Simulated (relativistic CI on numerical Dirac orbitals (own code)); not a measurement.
## Calculated levels, Am36+

Computed by Dirac-Coulomb-Breit CI, KLI orbitals optimised for each configuration, model QED, unscaled Slater integrals (own radial code, finite nucleus).

Configuration list (outside the closed core [Ar] 3d10): 4s²4p⁶4d¹⁰4f¹³, 4s²4p⁶4d¹⁰4f¹²5s, 4s²4p⁶4d⁹4f¹⁴, 4s²4p⁶4d¹⁰4f¹¹5s², 4s²4p⁶4d¹⁰4f¹²5p, 4s²4p⁶4d¹⁰4f¹¹5s5p, 4s²4p⁵4d¹⁰4f¹⁴, 4s²4p⁶4d¹⁰4f¹²5d, 4s²4p⁶4d¹⁰4f¹¹5p², 4s²4p⁶4d¹⁰4f¹¹5s5d, 4s²4p⁶4d⁹4f¹²5s², 4s4p⁶4d¹⁰4f¹⁴, 4s²4p⁶4d⁸4f¹⁴5s, 4s²4p⁶4d⁹4f¹³5p, 4s²4p⁶4d¹⁰4f¹²6s, 4s²4p⁶4d¹⁰4f¹²5g. Levels of other configurations are missing.

The lowest level is 4s²4p⁶4d¹⁰4f¹³ ²F°7/2, with 100 % of that term; Hund's rules for 4s²4p⁶4d¹⁰4f¹³ give ²F° with J = 7/2, in agreement.

```csv
No.,Configuration,Term,J,E (Ry),%,Next component (%),Landé g,jj configuration (%)
1,4s²4p⁶4d¹⁰4f¹³,²F°,7/2,0.0000,100,,1.137,4f7/2^7 (100)
2,4s²4p⁶4d¹⁰4f¹³,²F°,5/2,1.0374,100,,0.851,4f5/2^5 4f7/2^8 (100)
3,4s²4p⁶4d¹⁰4f¹²5s,⁴H,13/2,15.4082,95,5 ²I,1.218,4f7/2^6 5s (97)
4,4s²4p⁶4d¹⁰4f¹²5s,²H,11/2,15.5300,60,35 ⁴H,1.091,4f7/2^6 5s (97)
5,4s²4p⁶4d¹⁰4f¹²5s,⁴F,9/2,15.5544,63,33 ²G,1.241,4f7/2^6 5s (100)
6,4s²4p⁶4d¹⁰4f¹²5s,²G,7/2,15.6310,38,38 ²F,1.033,4f7/2^6 5s (99)
7,4s²4p⁶4d¹⁰4f¹²5s,²D,5/2,16.0130,51,26 ⁴P,1.242,4f7/2^6 5s (97)
8,4s²4p⁶4d¹⁰4f¹²5s,²D,3/2,16.0243,53,28 ⁴F,0.802,4f7/2^6 5s (94)
9,4s²4p⁶4d¹⁰4f¹²5s,⁴H,9/2,16.4511,75,19 ²H,0.967,4f5/2^5 4f7/2^7 5s (99)
10,4s²4p⁶4d¹⁰4f¹²5s,⁴H,11/2,16.4568,64,35 ²H,1.112,4f5/2^5 4f7/2^7 5s (99)
11,4s²4p⁶4d¹⁰4f¹²5s,⁴F,7/2,16.5717,61,20 ²G,1.059,4f5/2^5 4f7/2^7 5s (99)
12,4s²4p⁶4d¹⁰4f¹²5s,²G,9/2,16.6140,38,32 ²H,1.108,4f5/2^5 4f7/2^7 5s (100)
13,4s²4p⁶4d¹⁰4f¹²5s,⁴F,5/2,16.6547,64,34 ²F,0.977,4f5/2^5 4f7/2^7 5s (98)
14,4s²4p⁶4d¹⁰4f¹²5s,²F,7/2,16.6757,57,19 ⁴F,1.065,4f5/2^5 4f7/2^7 5s (98)
15,4s²4p⁶4d¹⁰4f¹²5s,⁴P,1/2,16.7031,53,33 ²S,2.162,4f7/2^6 5s (93)
16,4s²4p⁶4d¹⁰4f¹²5s,⁴P,5/2,17.0238,55,34 ²F,1.285,4f5/2^5 4f7/2^7 5s (95)
17,4s²4p⁶4d¹⁰4f¹²5s,⁴F,3/2,17.0474,41,33 ²P,1.056,4f5/2^5 4f7/2^7 5s (87)
18,4s²4p⁶4d¹⁰4f¹²5s,²I,13/2,17.1600,95,5 ⁴H,1.078,4f5/2^5 4f7/2^7 5s (97)
19,4s²4p⁶4d¹⁰4f¹²5s,²I,11/2,17.1660,94,4 ²H,0.926,4f5/2^5 4f7/2^7 5s (98)
20,4s²4p⁶4d¹⁰4f¹²5s,⁴P,3/2,17.2832,67,30 ²P,1.567,4f5/2^5 4f7/2^7 5s (98)
21,4s²4p⁶4d¹⁰4f¹²5s,²P,1/2,17.3746,73,26 ⁴P,1.202,4f5/2^5 4f7/2^7 5s (98)
22,4s²4p⁶4d¹⁰4f¹²5s,⁴H,7/2,17.5358,63,31 ²G,0.755,4f5/2^4 4f7/2^8 5s (98)
23,4s²4p⁶4d¹⁰4f¹²5s,²H,9/2,17.6119,48,26 ²G,0.984,4f5/2^4 4f7/2^8 5s (99)
24,4s²4p⁶4d¹⁰4f¹²5s,²D,3/2,17.9797,47,29 ⁴F,0.818,4f5/2^4 4f7/2^8 5s (91)
25,4s²4p⁶4d¹⁰4f¹²5s,²D,5/2,17.9820,47,23 ²F,1.159,4f5/2^4 4f7/2^8 5s (96)
26,4s²4p⁶4d¹⁰4f¹²5s,²S,1/2,18.9302,66,21 ⁴P,1.959,4f5/2^4 4f7/2^8 5s (94)
27,4s²4p⁶4d¹⁰4f¹²5p,⁴G°,11/2,21.0187,58,21 ²H°,1.194,4f7/2^6 5p1/2 (97)
28,4s²4p⁶4d¹⁰4f¹²5p,²I°,13/2,21.0799,44,27 ⁴I°,1.114,4f7/2^6 5p1/2 (97)
29,4s²4p⁶4d¹⁰4f¹²5p,²F°,7/2,21.1620,32,32 ⁴D°,1.190,4f7/2^6 5p1/2 (100)
30,4s²4p⁶4d¹⁰4f¹²5p,²G°,9/2,21.2036,35,27 ²H°,1.085,4f7/2^6 5p1/2 (100)
31,4s²4p⁶4d¹⁰4f¹²5p,²D°,3/2,21.6140,39,29 ²P°,1.090,4f7/2^6 5p1/2 (96)
32,4s²4p⁶4d¹⁰4f¹²5p,²F°,5/2,21.6353,46,22 ²D°,0.955,4f7/2^6 5p1/2 (96)
33,4s²4p⁶4d¹⁰4f¹²5p,⁴I°,11/2,22.0431,53,20 ²I°,0.992,4f5/2^5 4f7/2^7 5p1/2 (100)
34,4s²4p⁶4d¹⁰4f¹²5p,⁴G°,9/2,22.0650,33,31 ⁴H°,1.044,4f5/2^5 4f7/2^7 5p1/2 (100)
35,4s²4p⁶4d¹⁰4f¹²5p,⁴G°,7/2,22.1801,31,25 ²G°,1.027,4f5/2^5 4f7/2^7 5p1/2 (100)
36,4s²4p⁶4d¹⁰4f¹²5p,²H°,9/2,22.2272,34,26 ²G°,1.003,4f5/2^5 4f7/2^7 5p1/2 (99)
37,4s²4p⁶4d¹⁰4f¹²5p,⁴F°,5/2,22.2456,40,28 ⁴D°,1.123,4f5/2^5 4f7/2^7 5p1/2 (100)
38,4s²4p⁶4d¹⁰4f¹²5p,²F°,7/2,22.3064,31,28 ⁴G°,1.061,4f5/2^5 4f7/2^7 5p1/2 (100)
39,4s²4p⁶4d¹⁰4f¹²5p,²P°,1/2,22.3450,48,37 ⁴D°,0.663,4f7/2^6 5p1/2 (94)
40,4s²4p⁶4d¹⁰4f¹²5p,⁴P°,3/2,22.6280,27,20 ⁴D°,1.209,4f5/2^5 4f7/2^7 5p1/2 (92)
41,4s²4p⁶4d¹⁰4f¹²5p,⁴G°,5/2,22.6770,28,27 ²D°,1.056,4f5/2^5 4f7/2^7 5p1/2 (90)
42,4s²4p⁶4d¹⁰4f¹²5p,²K°,13/2,22.7407,71,27 ²I°,0.972,4f5/2^5 4f7/2^7 5p1/2 (97)
43,4s²4p⁶4d¹⁰4f¹²5p,²H°,11/2,22.7958,62,33 ²I°,1.035,4f5/2^5 4f7/2^7 5p1/2 (97)
44,4s²4p⁶4d¹⁰4f¹²5p,⁴P°,1/2,22.8686,53,28 ⁴D°,1.799,4f5/2^5 4f7/2^7 5p1/2 (100)
45,4s²4p⁶4d¹⁰4f¹²5p,⁴D°,3/2,22.9790,48,30 ²P°,1.247,4f5/2^5 4f7/2^7 5p1/2 (99)
46,4s²4p⁶4d¹⁰4f¹²5p,⁴I°,9/2,23.1328,48,36 ²H°,0.846,4f5/2^4 4f7/2^8 5p1/2 (99)
47,4s²4p⁶4d¹⁰4f¹²5p,²G°,7/2,23.2869,41,27 ⁴H°,0.894,4f5/2^4 4f7/2^8 5p1/2 (99)
48,4s²4p⁶4d¹⁰4f¹²5p,²F°,5/2,23.5883,44,23 ⁴G°,0.925,4f5/2^4 4f7/2^8 5p1/2 (93)
49,4s²4p⁶4d¹⁰4f¹²5p,²D°,3/2,23.6673,39,25 ²P°,1.029,4f5/2^4 4f7/2^8 5p1/2 (95)
50,4s²4p⁶4d¹⁰4f¹²5p,²P°,1/2,24.6189,74,18 ⁴D°,0.661,4f5/2^4 4f7/2^8 5p1/2 (94)
51,4s²4p⁶4d¹⁰4f¹²5p,⁴I°,15/2,28.0368,95,5 ²K°,1.188,4f7/2^6 5p3/2 (97)
52,4s²4p⁶4d⁹4f¹⁴,²D,5/2,28.0463,100,,1.194,4d5/2^5 (100)
53,4s²4p⁶4d¹⁰4f¹²5p,⁴G°,11/2,28.1478,47,43 ²H°,1.169,4f7/2^6 5p3/2 (98)
54,4s²4p⁶4d¹⁰4f¹²5p,²G°,9/2,28.1508,62,26 ⁴G°,1.117,4f7/2^6 5p3/2 (97)
55,4s²4p⁶4d¹⁰4f¹²5p,⁴H°,13/2,28.2740,67,30 ²I°,1.174,4f7/2^6 5p3/2 (97)
56,4s²4p⁶4d¹⁰4f¹²5p,²G°,9/2,28.2762,45,40 ⁴F°,1.171,4f7/2^6 5p3/2 (100)
57,4s²4p⁶4d¹⁰4f¹²5p,²F°,7/2,28.3092,48,24 ⁴D°,1.147,4f7/2^6 5p3/2 (99)
58,4s²4p⁶4d¹⁰4f¹²5p,²F°,5/2,28.3472,41,39 ²D°,1.024,4f7/2^6 5p3/2 (99)
59,4s²4p⁶4d¹⁰4f¹²5p,⁴G°,11/2,28.3868,46,43 ²H°,1.165,4f7/2^6 5p3/2 (98)
60,4s²4p⁶4d¹⁰4f¹²5p,²D°,5/2,28.6591,49,19 ²F°,1.148,4f7/2^6 5p3/2 (96)
61,4s²4p⁶4d¹⁰4f¹²5p,²P°,3/2,28.7398,41,25 ²D°,1.115,4f7/2^6 5p3/2 (93)
62,4s²4p⁶4d¹⁰4f¹²5p,²F°,7/2,28.8352,50,22 ⁴D°,1.152,4f7/2^6 5p3/2 (94)
63,4s²4p⁶4d¹⁰4f¹²5p,²P°,1/2,28.8991,56,30 ⁴D°,0.664,4f7/2^6 5p3/2 (94)
64,4s²4p⁶4d¹⁰4f¹²5p,⁴G°,7/2,29.0513,57,27 ²G°,0.999,4f5/2^5 4f7/2^7 5p3/2 (98)
65,4s²4p⁶4d¹⁰4f¹²5p,⁴I°,13/2,29.0745,69,28 ²I°,1.098,4f5/2^5 4f7/2^7 5p3/2 (100)
66,4s²4p⁶4d¹⁰4f¹²5p,⁴G°,9/2,29.1445,40,25 ⁴H°,1.058,4f5/2^5 4f7/2^7 5p3/2 (99)
67,4s²4p⁶4d¹⁰4f¹²5p,⁴H°,11/2,29.2499,41,26 ²H°,1.099,4f5/2^5 4f7/2^7 5p3/2 (99)
68,4s²4p⁶4d¹⁰4f¹²5p,²I°,11/2,29.2930,36,25 ⁴G°,1.075,4f5/2^5 4f7/2^7 5p3/2 (99)
69,4s²4p⁶4d¹⁰4f¹²5p,⁴G°,5/2,29.2955,32,22 ²D°,0.972,4f5/2^5 4f7/2^7 5p3/2 (95)
70,4s²4p⁶4d¹⁰4f¹²5p,²G°,7/2,29.3188,35,19 ⁴D°,1.051,4f5/2^5 4f7/2^7 5p3/2 (98)
```

Energies count from the lowest computed level; ° marks odd parity. Filled j subshells are mostly left out of the jj labels.

The mean weight of the leading LS term, summed over parents, in these 70 levels is 54 %, and that of the leading jj configuration (from the same eigenvectors) 97 %, so the LS labels are nominal.

At this charge energies of transitions that change n are usually good to better than 1 %, and those within a shell (Δn = 0) to a few per cent. Terms inside the open d or f shell come out too wide with unscaled integrals, by 10 to 20 % near the neutral atom and by less at high charge.

LS names give the leading component of a level, which can be under half, so a name can repeat, a term be missing and a line seem to break the LS rules.

The run behind this needed 2.3 s of wall time on one thread (processor not recorded).
